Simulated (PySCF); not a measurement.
Unrelated species, one level of theory. Method used: TDDFT PBE0/def2-SVPD, vertical, gas phase, core orbitals frozen in the response in PySCF. Geometries: GFN2-xTB; one conformer of each isolated species. Triplets are in the Tamm–Dancoff approximation. Ions are computed without counter-ions or solvent.

Question: Rank by computed lowest triplet energy, lowest first.
A. `CC(C)CC(F)F`
B. `N#CC1=CC/1=C/NC=O`
C. `C([C@@H](C)[NH3+])C#CC=O`
D. `c1c(C#N)nccc1O`
E. `FC1=CCC=CC1`
F. `C=C(CCF)[SiH2]O`

Answer: B (1.82 eV), C (3.10 eV), D (3.82 eV), F (4.20 eV), E (4.36 eV), A (8.51 eV).

```json
{"SMILES": "N#CC1=CC/1=C/NC=O", "T1 (eV)": "1.82", "HOMO (eV)": "-6.37", "first f ≥ 0.01 (nm)": "451", "α (au)": "96.9", "gap (eV)": "3.61", "S1 mainly": "H→L (98%)"}
{"SMILES": "C[C@@H]([NH3+])CC#CC=O", "T1 (eV)": "3.10", "HOMO (eV)": "-11.64", "first f ≥ 0.01 (nm)": "213", "α (au)": "77.7", "gap (eV)": "5.93", "S1 mainly": "H→L (98%)"}
{"SMILES": "N#Cc1cc(O)ccn1", "T1 (eV)": "3.82", "HOMO (eV)": "-8.12", "first f ≥ 0.01 (nm)": "239", "α (au)": "83.8", "gap (eV)": "6.16", "S1 mainly": "H-1→L (100%)"}
{"SMILES": "C=C(CCF)[SiH2]O", "T1 (eV)": "4.20", "HOMO (eV)": "-7.87", "first f ≥ 0.01 (nm)": "185", "α (au)": "78.5", "gap (eV)": "7.25", "S1 mainly": "H-1→L (96%)"}
{"SMILES": "FC1=CCC=CC1", "T1 (eV)": "4.36", "HOMO (eV)": "-6.88", "first f ≥ 0.01 (nm)": "187", "α (au)": "67.1", "gap (eV)": "7.11", "S1 mainly": "H→L (98%)"}
{"SMILES": "CC(C)CC(F)F", "T1 (eV)": "8.51", "HOMO (eV)": "-9.17", "first f ≥ 0.01 (nm)": "143", "α (au)": "63.7", "gap (eV)": "9.79", "S1 mainly": "H→L (96%)"}
```

H and L stand for HOMO and LUMO.

- `N#CC1=CC/1=C/NC=O`: Löwdin shares by element: HOMO carbon 52% or more, nitrogen 19% or more (atoms not listed hold the other 29%); LUMO carbon 68% or more, nitrogen 19% or more.
- `C[C@@H]([NH3+])CC#CC=O`: Löwdin shares by element: HOMO oxygen 68%, carbon 22% or more, hydrogen 8% or more; LUMO carbon 60% or more, oxygen 28%.
- `N#Cc1cc(O)ccn1`: Löwdin shares by element: HOMO carbon 38% or more, oxygen 17%, nitrogen 15% or more (atoms not listed hold the other 30%); LUMO carbon 47% or more, nitrogen 13% or more (atoms not listed hold the other 40%).
- `C=C(CCF)[SiH2]O`: Löwdin shares by element: HOMO carbon 82% (atoms not listed hold the other 18%); LUMO carbon 56% or more, silicon 11%, hydrogen 5% or more (atoms not listed hold the other 28%).
- `FC1=CCC=CC1`: Löwdin shares by element: HOMO carbon 61% or more (atoms not listed hold the other 39%); LUMO carbon 70% or more (atoms not listed hold the other 30%).
- `CC(C)CC(F)F`: Löwdin shares by element: HOMO carbon 42% or more, fluorine 15% or more (atoms not listed hold the other 43%); LUMO carbon 36% or more, hydrogen 7% or more (atoms not listed hold the other 57%).

Run times: 6 timed runs behind this (TDDFT PBE0/def2-SVPD; inputs of 13 to 18 atoms) took 18 s to 1.8 min of wall time each (median 46 s), on one thread of various Arm Neoverse and Intel Xeon processors. The hosts were shared, so the times are rough.
